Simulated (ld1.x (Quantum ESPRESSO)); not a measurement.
Transferability test, TM potential for gallium

gallium, norm-conserving Troullier–Martins (Kleinman–Bylander form), made with ld1.x (Quantum ESPRESSO) 7.5 (PBE, scalar-relativistic). Core [Ar], reference 3d10 4s1 4p2. Waves: 4s (bound): rc 1.95 bohr; 3d (bound): rc 0.90 bohr; 4p (bound): rc 2.45 bohr. Local part: the p channel. Core correction: Bessel-smoothed model core, default radius (core density twice the valence density).

Energies are relative to the spin-unpolarised reference configuration 3d10 4s1 4p2; without spin polarisation the order of configurations can differ from experiment. Not all tests gave a result: 4 of 7 tests not solved or not reliable. Left out of the table: 3d10 4s1 4p0 (solver errors, printed error -17 meV); 3d10 4s0 4p3 (solver errors, printed error -1.8 meV); 3d9 4s0 4p0 (solver errors, printed error -750 meV); 3d9 4s2 4p1 (solver errors, printed error -809 meV). The frozen-core shift is the all-electron ΔE with the core orbitals held at their reference shape minus the fully relaxed ΔE.

```tsv
valence configuration	charge	ΔE all-electron (eV)	error AE − PS (meV)	frozen-core shift (meV)
3d10 4s2 4p1	0	-6.538	-1.8	n/a
3d10 4s2 4p0	+1	-0.850	-1.6	n/a
3d10 4s1 4p1	+1	6.523	-1.4	+0.7
```

Note: ghost state, extra bound levels that the all-electron valence spectrum of the same l lacks: s at -2219.2 eV. A true bound ghost makes a file unfit for plane-wave use.

Run time: the calculation behind this needed 2.7 s of wall time on one thread (processor not recorded).
